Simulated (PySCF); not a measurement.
H4BN, charge -1, doublet, geometry from GFN2-xTB (a state made from the parent by changing its charge; the spin is typed, not shown lowest); M062X/6-31G*, C-PCM(methanol) (PySCF).

Here is a job for PySCF.
```python
from pyscf import gto, scf, dft, solvent

mol = gto.M(
    atom='''
B    -0.857398    0.115055   -0.154719
N     0.698026   -0.114895   -0.100695
H    -1.471204   -0.938812    0.117819
H    -1.247129    1.063924    0.598994
H     1.151788    0.787058    0.048282
H     0.967354   -0.683176    0.713364
''',
    basis='6-31g*',
    charge=-1,
    spin=1,
    verbose=4,
)

mf = dft.UKS(mol)
mf.xc = 'm062x'
mf = mf.PCM()
mf.with_solvent.method = 'C-PCM'
mf.with_solvent.eps = 32.613
mf.kernel()
```

What the program printed (banner, timings and long lists left out):

```
PySCF version 2.14.0

[INPUT] verbose = 4
[INPUT] num. atoms = 6
[INPUT] num. electrons = 17
[INPUT] charge = -1
[INPUT] spin (= nelec alpha-beta = 2S) = 1
[INPUT] symmetry False subgroup None
[INPUT] Mole.unit = angstrom
[INPUT] Symbol           X                Y                Z      unit          X                Y                Z       unit  Magmom
[INPUT]  1 B     -0.857398000000   0.115055000000  -0.154719000000 AA   -1.620247399750   0.217422439262  -0.292376536267 Bohr   0.0
[INPUT]  2 N      0.698026000000  -0.114895000000  -0.100695000000 AA    1.319077967826  -0.217120083082  -0.190285972113 Bohr   0.0
[INPUT]  3 H     -1.471204000000  -0.938812000000   0.117819000000 AA   -2.780172633365  -1.774097562455   0.222645642270 Bohr   0.0
[INPUT]  4 H     -1.247129000000   1.063924000000   0.598994000000 AA   -2.356732252003   2.010524977352   1.131934610258 Bohr   0.0
[INPUT]  5 H      1.151788000000   0.787058000000   0.048282000000 AA    2.176563873561   1.487324064148   0.091239756746 Bohr   0.0
[INPUT]  6 H      0.967354000000  -0.683176000000   0.713364000000 AA    1.828034125503  -1.291015534876   1.348062587124 Bohr   0.0

nuclear repulsion = 30.1663549324191
number of shells = 20
number of NR pGTOs = 70
number of NR cGTOs = 36
basis = 6-31g*
ecp = {}

******** <class 'pyscf.solvent._attach_solvent.PCMUKS'> ********
method = PCMUKS
initial guess = minao
damping factor = 0
level_shift factor = 0
DIIS = <class 'pyscf.scf.diis.CDIIS'>
diis_start_cycle = 1
diis_space = 8
diis_damp = 0
SCF conv_tol = 1e-09
SCF conv_tol_grad = None
SCF max_cycles = 50
direct_scf = True
direct_scf_tol = 1e-13
number electrons alpha = 9  beta = 8
XC library pyscf.dft.libxc version 7.1.2
    S. Lehtola, C. Steigemann, M. J. T. Oliveira, and M. A. L. Marques,  SoftwareX 7, 1–5 (2018)
XC functionals = m062x
    Y. Zhao and D. G. Truhlar,  Theor. Chem. Acc. 120, 215 (2008)
    Y. Zhao and D. G. Truhlar,  Theor. Chem. Acc. 120, 215 (2008)
radial grids:
    Treutler-Ahlrichs [JCP 102, 346 (1995); DOI:10.1063/1.469408] (M4) radial grids

becke partition: Becke, JCP 88, 2547 (1988); DOI:10.1063/1.454033
pruning grids: <function nwchem_prune>
grids dens level: 3
symmetrized grids: False
atomic radii adjust function: <function treutler_atomic_radii_adjust>
small_rho_cutoff = 0
******** <class 'pyscf.solvent.pcm.PCM'> (In testing) ********

WARN: PCM is an experimental feature. It is still in testing.
Features and APIs may be changed in the future.

lebedev_order = 29 (302 grids per sphere)
eps = 32.613
frozen = False
Set gradient conv threshold to 3.16228e-05
tot grids = 67184
PCM E_diel = -0.000192016511581551
Solvent Energy = -0.000192016511581551
init E= -81.7575085612464

PCM E_diel = -0.114874985479612
Solvent Energy = -0.114874985479612
cycle= 1 E= -81.9402451133985  delta_E= -0.183  |g|= 0.29  |ddm|= 1.43
PCM E_diel = -0.105702382830404
Solvent Energy = -0.105702382830404
cycle= 2 E= -81.9633936017156  delta_E= -0.0231  |g|= 0.25  |ddm|= 0.57
PCM E_diel = -0.1083546171479
Solvent Energy = -0.1083546171479
cycle= 3 E= -81.9931037825964  delta_E= -0.0297  |g|= 0.0388  |ddm|= 0.241
PCM E_diel = -0.108432167486288
Solvent Energy = -0.108432167486288
cycle= 4 E= -81.9939909864564  delta_E= -0.000887  |g|= 0.0125  |ddm|= 0.0463
PCM E_diel = -0.108321891042094
Solvent Energy = -0.108321891042094
cycle= 5 E= -81.9941671843365  delta_E= -0.000176  |g|= 0.00269  |ddm|= 0.0204
PCM E_diel = -0.108312531050194
Solvent Energy = -0.108312531050194
cycle= 6 E= -81.9941781077888  delta_E= -1.09e-05  |g|= 0.000789  |ddm|= 0.0065
PCM E_diel = -0.108313392050731
Solvent Energy = -0.108313392050731
cycle= 7 E= -81.9941792531698  delta_E= -1.15e-06  |g|= 0.000175  |ddm|= 0.00265
PCM E_diel = -0.108312767848611
Solvent Energy = -0.108312767848611
cycle= 8 E= -81.9941793134965  delta_E= -6.03e-08  |g|= 4.17e-05  |ddm|= 0.000622
PCM E_diel = -0.108313158999203
Solvent Energy = -0.108313158999203
cycle= 9 E= -81.9941793171358  delta_E= -3.64e-09  |g|= 7.7e-06  |ddm|= 0.000162
PCM E_diel = -0.10831321287362
Solvent Energy = -0.10831321287362
cycle= 10 E= -81.9941793172554  delta_E= -1.2e-10  |g|= 1.96e-06  |ddm|= 3.58e-05
PCM E_diel = -0.108313227430211
Solvent Energy = -0.108313227430211
Extra cycle  E= -81.9941793172624  delta_E= -7.02e-12  |g|= 7.91e-07  |ddm|= 7.86e-06
converged SCF energy = -81.9941793172624  <S^2> = 0.75302325  2S+1 = 2.003021
```
